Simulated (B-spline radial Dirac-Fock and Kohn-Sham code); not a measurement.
## Form factor and incoherent scattering function of Es⁴³⁺

System: Es⁴³⁺, configuration 1s2 2s2 2p6 3s2 3p6 3d10 4s2 4p6 4d10 4f10.

Model: Dirac-Fock densities. Program: a B-spline atomic structure program. f₀ is the Fourier transform of the spherical electron density, S the Waller-Hartree incoherent function, and s = sin θ/λ. The electron scattering factor follows from the Mott-Bethe formula f_e = 0.023934 Å⁻¹·(Z − f₀)/s².

```
s (Å⁻¹)      f₀       S  f_e (Å)
      0  56.000   0.000        –
   0.05  55.942   0.041  412.218
    0.1  55.770   0.164  103.468
   0.15  55.483   0.368   46.290
    0.2  55.087   0.649   26.276
   0.25  54.582   1.005   17.010
    0.3  53.975   1.432   11.974
   0.35  53.270   1.924    8.935
    0.4  52.473   2.475    6.960
   0.45  51.592   3.081    5.603
    0.5  50.632   3.734    4.631
    0.6  48.512   5.159    3.357
    0.7  46.176   6.698    2.580
    0.8  43.693   8.303    2.068
    0.9  41.129   9.935    1.710
      1  38.547  11.557    1.447
    1.1  36.001  13.147    1.246
    1.2  33.541  14.686    1.088
    1.4  29.016  17.581    0.855
    1.6  25.167  20.228    0.690
    1.8  22.047  22.657    0.568
      2  19.609  24.907    0.475
    2.5  15.725  29.899    0.319
      3  13.477  34.036    0.227
    3.5  11.691  37.327    0.171
      4  10.034  39.905    0.133
      5   7.339  43.652    0.088
      6   5.754  46.302    0.062
```

f₀ starts at the number of electrons, 56, and has fallen to half at s ≈ 1.45 Å⁻¹. The sum of ⟨r²⟩ over the electrons is 3.136 bohr². For an ion f_e diverges as s goes to zero, because of the net charge.

Values without a named source are computed, but for edge energies of neutral atoms, which are taken from tables.
